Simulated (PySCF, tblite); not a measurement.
Isomers of C5H11ClSi2, one GFN2-xTB conformer each. Single-point energies are computed at PBE0/pcSseg-1 (PySCF, gas phase, no added dispersion term), electronic only.

```tsv
SMILES	GFN2-xTB relative energy (kJ/mol)
CC1=C[SiH2][C@@H]1[SiH2]CCl	149.6
C=C(Cl)[C@H]1C[SiH2]C[SiH2]1	69.3
[SiH3]C1=C[SiH2]C[C@@H]1CCl	58.2
CC1=C[SiH2][C@H]1C[SiH2]Cl	0.0
```

Conformers: `[CH3:1][C:2]1=[CH:3][SiH2:4][C@@H:5]1[SiH2:6][CH2:7][Cl:8]` with Si4–C5–Si6–C7 69°, C5–Si6–C7–Cl8 -176°; `[CH2:1]=[C:2]([Cl:3])[C@H:4]1[CH2:5][SiH2:6][CH2:7][SiH2:8]1` with C1–C2–C4–C5 -3°, C2–C4–C5–Si6 169°, C4–C5–Si6–C7 -37°, C5–Si6–C7–Si8 15°, Si6–C7–Si8–C4 6°; `[SiH3:1][C:2]1=[CH:3][SiH2:4][CH2:5][C@@H:6]1[CH2:7][Cl:8]` with C5–C6–C7–Cl8 66°, C2–C3–Si4–C5 -10°, C3–Si4–C5–C6 20°, Si4–C5–C6–C7 93°, Si1–C2–C6–C5 -161°; `[CH3:1][C:2]1=[CH:3][SiH2:4][C@H:5]1[CH2:6][SiH2:7][Cl:8]` with Si4–C5–C6–Si7 -76°, C5–C6–Si7–Cl8 178°.

Q: What does PBE0/pcSseg-1 give for the same structures?

A: 
```
                      SMILES  PBE0/pcSseg-1 E (Eh)  PBE0/pcSseg-1 (kJ/mol)  GFN2-xTB (kJ/mol)  point group
  CC1=C[SiH2][C@H]1C[SiH2]Cl           -1235.64626                     0.0                0.0           C1
C=C(Cl)[C@H]1C[SiH2]C[SiH2]1           -1235.62946                    44.1               69.3           C1
 [SiH3]C1=C[SiH2]C[C@@H]1CCl           -1235.61420                    84.2               58.2           C1
 CC1=C[SiH2][C@@H]1[SiH2]CCl           -1235.60116                   118.4              149.6           C1
```

Both levels put the same isomer lowest; measured from each level's own lowest isomer, the values differ by up to 31.2 kJ/mol (CC1=C[SiH2][C@@H]1[SiH2]CCl: 149.6 against 118.4). 

Q: Which frontier levels, dipoles and rotational constants go with these structures?

A: 
```tsv
SMILES	HOMO (eV, PBE0/pcSseg-1)	LUMO (eV)	dipole (D)	A, B, C (MHz)
CC1=C[SiH2][C@H]1C[SiH2]Cl	-7.41	-0.07	2.05	2278, 538.6, 462.6
C=C(Cl)[C@H]1C[SiH2]C[SiH2]1	-7.14	0.14	1.80	2254, 744.4, 605.8
[SiH3]C1=C[SiH2]C[C@@H]1CCl	-7.78	-0.95	1.80	1268, 916.6, 574.4
CC1=C[SiH2][C@@H]1[SiH2]CCl	-7.20	-0.14	2.68	2306, 552.0, 467.1
```

Q: What happens when harmonic zero-point energies from GFN2-xTB frequencies are added?

A: 
```csv
SMILES,ZPE (kJ/mol),electronic (kJ/mol),with ZPE (kJ/mol)
CC1=C[SiH2][C@H]1C[SiH2]Cl,359.9,0.0,0.0
C=C(Cl)[C@H]1C[SiH2]C[SiH2]1,359.9,44.1,44.2
[SiH3]C1=C[SiH2]C[C@@H]1CCl,355.7,84.2,80.0
CC1=C[SiH2][C@@H]1[SiH2]CCl,355.8,118.4,114.4
```

The zero-point energies span 4.2 kJ/mol. The order is unchanged.

Wall times with 19 atoms in the input: PBE0/pcSseg-1 NMR shielding in PySCF (4 runs), 68 s to 2 min each. They ran on one thread of Arm Neoverse N1 or Intel Xeon at 2.7 GHz. The hosts were shared, so the times are rough.
